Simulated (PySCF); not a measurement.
**Gas-phase XPS of `CSc1cnc(C)pc1`, computed**

Compound: C₆H₈NPS.
Cartesian coordinates in Å at the PBE0-D3(BJ)/def2-SVP level; atoms count from 1:
```xyz
17
C6H8NPS angstrom
C      3.238    0.797    0.458
S      2.695   -0.667   -0.437
C      0.938   -0.551   -0.423
C      0.234    0.510    0.172
N     -1.084    0.641    0.212
C     -1.924   -0.239   -0.320
C     -3.386    0.075   -0.171
P     -1.475   -1.713   -1.170
C      0.246   -1.590   -1.051
H      2.939    1.726   -0.050
H      2.878    0.800    1.497
H      4.335    0.741    0.466
H      0.790    1.320    0.655
H     -3.615    1.043   -0.646
H     -4.024   -0.699   -0.621
H     -3.644    0.172    0.895
H      0.834   -2.397   -1.504
```

Level of theory: delta-SCF UKS SCAN, pcX-2 on the ionised atom, pcseg-1 elsewhere, spin-free X2C (PySCF 2.14.0). Vertical ΔSCF values, vacuum level as zero.

Question: Give the core binding energies atom by atom.

Answer: 
```tsv
atom(s)	bonded to	level	binding energy (eV)	2p1/2 (eV)	above the level's lowest (eV)	count
S2	2 C	S 1s	2477.24	–	0.00	1
P8	2 C (aromatic in the SMILES)	P 1s	2149.28	–	0.00	1
N5	2 C (aromatic in the SMILES)	N 1s	404.41	–	0.00	1
C1	S and 3 H	C 1s	291.55	–	+1.34	1
C3	S and 2 C (aromatic in the SMILES)	C 1s	291.14	–	+0.93	1
C4	N (aromatic in the SMILES), C (aromatic in the SMILES) and H	C 1s	290.95	–	+0.74	1
C6	N (aromatic in the SMILES), C and P (aromatic in the SMILES)	C 1s	290.75	–	+0.54	1
C7	C and 3 H	C 1s	290.51	–	+0.30	1
C9	C (aromatic in the SMILES), H and P (aromatic in the SMILES)	C 1s	290.21	–	0.00	1
P8	2 C (aromatic in the SMILES)	P 2p3/2	135.76	136.66	0.00	1
```

Lowest listed C 1s: C9, bonded to C (aromatic in the SMILES), H and P (aromatic in the SMILES). Highest, 1.34 eV above it: C1, bonded to S and 3 H. The widest gap between neighbouring values is 0.41 eV, between 291.14 and 291.55 eV. Summing the Pauling electronegativity differences to the bonded atoms, each weighted by its formal bond order, gives -0.89 for the lowest site and -1.02 for the highest; the largest sum, +0.39, belongs to C4, 0.60 eV below the top. The smallest sum, -1.05, belongs to C7, 0.30 eV above the lowest.

Question: Which effective nuclear charge Zeff reproduces each element's mean 1s value in the hydrogen-like formula E = 13.606 eV × Zeff²?

Answer: C (Z = 6): mean 290.9 eV, Zeff = 4.62, Z − Zeff = 1.38; N (Z = 7): mean 404.4 eV, Zeff = 5.45, Z − Zeff = 1.55; P (Z = 15): mean 2149.3 eV, Zeff = 12.57, Z − Zeff = 2.43; S (Z = 16): mean 2477.2 eV, Zeff = 13.49, Z − Zeff = 2.51. Means run over the listed sites, weighted by atom count.

Question: What is the longest wavelength that can ionise S 1s of S2 vertically?

Answer: λ = hc/E = 12398.42 eV Å / 2477.24 eV = 5.005 Å.

Not every level is listed. The unrestricted hole states depart most from a pure doublet (⟨S²⟩ = 0.75; over 0.85 named) for C 1s of C3 (0.86), which makes this value less certain. 2p3/2 and 2p1/2 are the ΔSCF energy of one spin-free 2p hole plus the eigenvalues of a spin–orbit and ligand-field matrix of the shell. 2p1/2 minus 2p3/2 (ligand field included): P 0.89 eV. Geometry: PBE0-D3(BJ)/def2-SVP, one conformer, isolated molecule.

Time: 2.8 min wall; peak memory 0.63 GiB. Hardware: Intel Xeon 6975P-C, one thread, on a shared host.
